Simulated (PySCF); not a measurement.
Isomers of C7H13FSi, one GFN2-xTB conformer each. Single-point energies are computed at PBE0/pcSseg-1 (PySCF, gas phase, no added dispersion term), electronic only.

Question: Rank them by PBE0/pcSseg-1 energy, lowest first (kJ/mol).
A. `[CH2:1]=[CH:2][C@@H:3]1[CH2:4][C@@H:5]([F:6])[CH2:7][CH2:8][SiH2:9]1` with C1–C2–C3–C4 -132°, C2–C3–C4–C5 180°, C3–C4–C5–F6 -56°, C4–C5–C7–C8 -65°, C5–C7–C8–Si9 56°
B. `[CH2:1]=[C:2]=[CH:3][C@H:4]([CH2:5][F:6])[CH2:7][CH2:8][SiH3:9]` with C2–C3–C4–C5 -121°, C3–C4–C5–F6 -63°, C3–C4–C7–C8 -168°, C4–C7–C8–Si9 177°
C. `[CH2:1]=[C:2]([CH3:3])[C@@H:4]1[CH2:5][SiH2:6][C@@H:7]1[CH2:8][F:9]` with C1–C2–C4–C5 -167°, Si6–C7–C8–F9 71°, C2–C4–C5–Si6 -143°, C4–C5–Si6–C7 15°, C5–Si6–C7–C8 101°, C2–C4–C7–Si6 146°
D. `[CH2:1]=[C:2]=[CH:3][C@@H:4]([CH2:5][CH2:6][CH3:7])[SiH2:8][F:9]` with C2–C3–C4–C5 129°, C3–C4–C5–C6 -63°, C4–C5–C6–C7 -178°, C3–C4–Si8–F9 -179°
E. `[CH2:1]=[C:2]([CH3:3])[Si@@H:4]1[CH2:5][CH2:6][CH2:7][C@H:8]1[F:9]` with C1–C2–Si4–C5 90°, C2–Si4–C5–C6 -134°, Si4–C5–C6–C7 40°, C5–C6–C7–C8 -51°, C6–C7–C8–F9 -80°
F. `[CH:1]#[C:2][CH2:3][C@:4]([F:5])([CH2:6][CH3:7])[SiH2:8][CH3:9]` with C2–C3–C4–F5 -174°, C3–C4–C6–C7 180°, C3–C4–Si8–C9 -144°

Answer: D (0.0), A (14.8), E (30.6), C (124.8), F (167.5), B (185.0).

As drawn, the lowest has an Si–F bond, which the highest lacks. GFN2-xTB itself gives, in the same order: 0.0, 59.2, 95.8, 124.3, 189.1, 183.5. Both levels put the same isomer lowest; measured from each level's own lowest isomer, the values differ by up to 65.2 kJ/mol (C=C(C)[Si@@H]1CCC[C@H]1F: 95.8 against 30.6).

Which frontier levels, dipoles and rotational constants go with these structures?

| SMILES | HOMO (eV, PBE0/pcSseg-1) | LUMO (eV) | dipole (D) | A, B, C (MHz) |
| --- | --- | --- | --- | --- |
| C=C=C[C@@H](CCC)[SiH2]F | -7.17 | -0.10 | 1.68 | 1085, 1005, 556.6 |
| C=C[C@@H]1C[C@@H](F)CC[SiH2]1 | -7.00 | 0.32 | 1.58 | 2053, 1032, 803.5 |
| C=C(C)[Si@@H]1CCC[C@H]1F | -7.45 | -0.25 | 2.22 | 2182, 898.9, 812.0 |
| C=C(C)[C@@H]1C[SiH2][C@@H]1CF | -7.11 | 0.02 | 1.96 | 1719, 1070, 804.3 |
| C#CC[C@](F)(CC)[SiH2]C | -7.84 | 0.67 | 1.05 | 1655, 1025, 870.6 |
| C=C=C[C@H](CF)CC[SiH3] | -7.38 | 0.36 | 1.78 | 1764, 617.0, 490.7 |

Time and hardware: 6 timed runs behind this (PBE0/pcSseg-1 NMR shielding; inputs of 22 atoms) needed 42 s to 2.1 min of wall time each (median 55 s), on one thread of various Arm Neoverse and Intel Xeon processors (where recorded). Some hosts were shared with other jobs, which can slow a run.
